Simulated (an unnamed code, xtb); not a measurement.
Stretching the B1–I3 bond in BHI2 (SMILES IBI) (multiplicity 1 held, fragments rigid). Energies count from the point at 2.114 Å.
Geometry at that point (charge 0, multiplicity 1):
```tsv
atom	x (Å)	y (Å)	z (Å)
B	-0.7042	-0.4270	-0.4638
H	-1.5832	-0.9600	-1.0428
I	-0.4043	1.6431	-0.7670
I	0.5006	-1.5847	0.8305
```

R- and RO- levels are restricted; in cc, def2 and unpolarised 6-31G sets they are followed outwards from rest. Unrestricted levels (U-) break spin symmetry where that is lower. Active spaces are followed from a long bond inwards. Levels need not reach the same state.

Correlated levels freeze the cores. Filled d and f shells under p-block atoms count as core.

Codes used: unnamed code (Gaussian orbitals); xtb for the GFN methods. Each number belongs to the level named beside it. In def2 rows elements past Kr take small-core potentials, without spin–orbit coupling. The GFN methods have no spin term and hold the electronic entropy of 300 K.

```json
[
 {"level": "GFN2-xTB", "energy at R = 6.763 Å (kcal/mol)": "92.89"},
 {"level": "U-MP2/def2-SVP", "energy at R = 6.763 Å (kcal/mol)": "[?]"},
 {"level": "U-SCS-MP2/def2-SVP", "energy at R = 6.763 Å (kcal/mol)": "84.52"},
 {"level": "R-CCSD/def2-SVP", "energy at R = 6.763 Å (kcal/mol)": "100.99"},
 {"level": "U-CCSD/def2-SVP", "energy at R = 6.763 Å (kcal/mol)": "81.59"},
 {"level": "R-CCSDT/def2-SVP", "energy at R = 6.763 Å (kcal/mol)": "85.01"},
 {"level": "CASSCF(6,4)/def2-SVP", "energy at R = 6.763 Å (kcal/mol)": "[?]"},
 {"level": "FIC-NEVPT4(SD) on CASSCF(6,4)/def2-SVP", "energy at R = 6.763 Å (kcal/mol)": "83.67"},
 {"level": "FIC-MRCISD+Q on CASSCF(6,4)/def2-SVP", "energy at R = 6.763 Å (kcal/mol)": "83.05"}
]
```

At this stretched point R-CCSD (100.99 kcal/mol) ends too high, which is a failure of coupled cluster on a closed-shell reference as the bond breaks and not the bond's true energy.

Q: Fill in the missing entries.

A: 
- U-MP2/def2-SVP, energy at R = 6.763 Å (kcal/mol): 86.94
- CASSCF(6,4)/def2-SVP, energy at R = 6.763 Å (kcal/mol): 71.14

Doubts at one or more of the structures used: a spin-contaminated determinant (U-MP2/def2-SVP, U-SCS-MP2/def2-SVP, U-CCSD/def2-SVP); other coupled-cluster roots lie near (R-CCSD/def2-SVP, R-CCSDT/def2-SVP); T1 above 0.05 (R-CCSD/def2-SVP, R-CCSDT/def2-SVP); a restricted determinant that unrestricted orbitals would lower (R-CCSD/def2-SVP, R-CCSDT/def2-SVP); active orbitals that take no part (CASSCF(6,4)/def2-SVP, FIC-NEVPT4(SD) on CASSCF(6,4)/def2-SVP, FIC-MRCISD+Q on CASSCF(6,4)/def2-SVP).

The unnamed code is a quantum-chemistry and plane-wave program.
